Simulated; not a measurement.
The numbers below are computed, except where a source is named.
Species: Re+. Configuration: [Xe] 4f14 5d5 6s1 (the NIST ground configuration). Code: a radial shooting solver on a logarithmic mesh with Libxc functionals. Model: scalar-relativistic Kohn-Sham, PW91, spin-polarised, spherical densities, point nucleus; open shells are filled with parallel spins first (spin-orbit coupling, left out, can overturn this in heavy ions).

Radial electron density D(r) = 4 pi r^2 rho(r):

| r (bohr) | D(r) (e/bohr) | spin D(r) |
|---|---|---|
| 0.00145 | 14.28 | 0.000758 |
| 0.001981 | 22.20 | 0.00116 |
| 0.002706 | 33.51 | 0.00171 |
| 0.003697 | 48.60 | 0.00238 |
| 0.00505 | 66.75 | 0.00304 |
| 0.0069 | 85.24 | 0.00338 |
| 0.009426 | 99.03 | 0.00287 |
| 0.01288 | 102.7 | 0.00104 |
| 0.01759 | 96.37 | -0.00166 |
| 0.02403 | 91.23 | -0.00225 |
| 0.03283 | 103.6 | 0.00660 |
| 0.04486 | 130.0 | 0.0372 |
| 0.06128 | 136.7 | 0.105 |
| 0.08372 | 113.8 | 0.212 |
| 0.1144 | 110.8 | 0.275 |
| 0.1563 | 127.2 | 0.133 |
| 0.2135 | 94.88 | -0.0413 |
| 0.2916 | 65.81 | 0.274 |
| 0.3984 | 78.64 | 0.525 |
| 0.54 | 59.65 | 0.0524 |
| 0.7377 | 28.64 | 0.326 |
| 1.008 | 17.36 | 2.03 |
| 1.377 | 10.16 | 3.27 |
| 1.881 | 4.459 | 2.90 |
| 2.57 | 1.798 | 1.64 |
| 3.51 | 0.5496 | 0.544 |
| 4.796 | 0.08853 | 0.0885 |
| 6.552 | 0.005778 | 0.00578 |

D(r) has 4 maxima, at r = 0.0122, 0.0557, 0.155, 0.408 bohr, and minima at 0.0235, 0.0998, 0.289 bohr, inside which lie 1.90, 11.03, 29.92 electrons.

Timing: the run behind this took 0.46 s on one thread of Arm Neoverse N1. The host was shared with other jobs, which can slow a run.
